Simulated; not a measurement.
The gradient vanishes at this geometry of [H6NSi2]+.

```xyz
9

Si     1.6374    -0.1769    -0.3910
N      0.3193     0.3348     0.4448
Si    -1.4412    -0.0094     0.1110
H      1.4190    -1.0201    -1.5618
H      2.9720     0.2184     0.0517
H      0.5013     0.9232     1.2593
H     -1.9519    -0.7059     1.2958
H     -1.3818    -0.8564    -1.0888
H     -2.0740     1.2926    -0.1212
```
Charge +1, spin multiplicity 1.

**Question.** Is this stationary point a minimum or a saddle point for frozen-core MP2/def2-TZVP, restricted as run? Give the evidence from the Hessian.

**Answer.** Minimum. Modes (cm⁻¹): 132, 201, 268, 558, 628, 661 (the lowest ones).
